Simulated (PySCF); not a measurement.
Computed shifts of a molecule C4H7FO, B3LYP/pcSseg-1 (PySCF), GIAO, gas phase, equivalent atoms averaged, in ppm (number of nuclei): ¹³C: 80.1 (1), 72.7 (1), 28.1 (1), 16.4 (1). ¹⁹F: -230.3 (1). ¹H: 4.96 (1), 4.54 (1), 2.91 (1), 1.64 (1), 1.51 (1), 1.31 (1), 0.29 (1). References: ¹⁷O against H2O (σ = 333.8 ppm); ¹³C against TMS (σ = 181.3 ppm); ¹⁹F against CFCl3 (σ = 161.7 ppm); ¹H against TMS (σ = 31.68 ppm), references at their B3LYP-D3(BJ)/def2-TZVP geometries, non-relativistic. Geometry: PBE-D3(BJ)/def2-SVP. The values are those of a single conformer.

### Question
Which molecule gave these data?
A) CO/C=C(/C)F
B) C=C[C@@H](F)CO
C) OC[C@H]1C[C@@H]1F
D) C=C(F)COC

### Answer
C, OC[C@H]1C[C@@H]1F
